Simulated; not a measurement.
Consider the ligand exchange at a Ge–Cl bond: `C[CH2][Ge][Cl]` + NH₃ → `C[CH2][Ge][NH2]` + HCl.

Program: an electronic-structure code. Geometries: PBE0-D4/def2-TZVP. ΔE: electronic, gas phase. CCSD(T)/CBS is the MP2 limit (def2-TZVPP, def2-QZVPP) plus CCSD(T) − MP2 in def2-TZVPP, frozen cores. This one scheme is used for every species. Functionals use def2-TZVPP. For Ge outer-core shells are correlated without core-valence functions, which leaves a few kJ/mol of doubt a bond. Scalar relativity is left out up to krypton. Each species was taken in one conformer, which may not be the lowest.

`C[CH2][Ge][Cl]`:

Cartesian coordinates in Å:
```
C 0.112 -0.592 -0.727
C -0.527 -0.140 0.572
Ge -0.012 1.579 1.441
Cl 1.577 2.222 0.067
H 1.194 -0.691 -0.625
H -0.284 -1.558 -1.053
H -0.063 0.128 -1.529
H -1.621 -0.068 0.481
H -0.376 -0.881 1.373
```

NH₃:

Cartesian coordinates in Å:
```
N -0.251 0.121 0.042
H 0.055 0.213 -0.919
H 0.466 0.536 0.623
H -0.269 -0.869 0.254
```

`C[CH2][Ge][NH2]`:

Cartesian coordinates in Å:
```
C -0.111 0.548 1.372
C 0.323 0.886 -0.054
Ge -1.013 0.163 -1.370
N -0.227 -1.468 -1.545
H -0.131 -0.533 1.539
H 0.562 0.981 2.118
H -1.115 0.926 1.591
H 1.318 0.479 -0.265
H 0.385 1.972 -0.179
H 0.632 -1.752 -1.097
H -0.624 -2.201 -2.110
```

HCl:

```xyz
2

Cl   -0.168    0.580    0.211
H     0.168   -0.580   -0.211
```

CCSD(T)/CBS gives +53.7 kJ/mol.

Q: Another level gave +64.4 kJ/mol. Which?
A. CAM-B3LYP-D4/def2-TZVPP
B. HF/def2-TZVPP
C. BLYP/def2-TZVPP
D. MP2/def2-TZVPP

A: B. HF/def2-TZVPP 64.4, BLYP 59.5, MP2/def2-TZVPP 49.0, CAM-B3LYP-D4 55.0 kJ/mol.

Q: What do rigid-rotor, harmonic-oscillator terms from PBE0-D4/def2-TZVP frequencies (298.15 K, 1 bar) make of the CCSD(T)/CBS value? (An estimate is asked.)

A: Computed: ΔZPE = -6.2 kJ/mol, ΔH = +46.8 kJ/mol, ΔS = -11 J/(mol·K), ΔG = +50.1 kJ/mol. Modes under 50 cm⁻¹ make the entropy rough.

Largest T1 diagnostic among the species: 0.013.

At CCSD(T), def2-SVP lies −10.4 kJ/mol from the extrapolated value and def2-TZVPP −5.4 kJ/mol. Leaving LDA and LC-ωPBE aside and taking each functional with its dispersion term where it has one, the values, not all of them listed here, spread over 8.3 kJ/mol, from CAM-B3LYP-D4 to B97M-V. LDA lies −8.8 kJ/mol from PBE without D4.

CCSD(T)/CBS has its own doubt, a few kJ/mol and more with outer-core shells, so smaller differences from it don't rank the levels.

Wall-clock times of runs on species here (2 to 11 atoms): PBE0-D4/def2-TZVPP single point (4 runs), 0.2 to 2.3 s each on 2 to 4 threads; CAM-B3LYP-D4/def2-TZVPP single point (4 runs), 0.25 to 2.7 s each on 2 to 4 threads; CCSD(T)/def2-SVP single point (4 runs), 0.1 to 4.1 s each on 2 to 4 threads; CCSD(T)/def2-QZVPP single point (2 runs), 0.95 to 10 s each on 2 threads; CCSD(T)/def2-TZVPP single point (4 runs), 0.25 to 39 s each on 2 to 4 threads; PBE0-D4/def2-TZVP vibrational analysis (4 runs), 1.5 to 91 s each on 2 to 4 threads. They ran on AMD EPYC 7R13 or Intel Xeon 6975P-C (where recorded). Some hosts were shared with other jobs. The program was a development build.
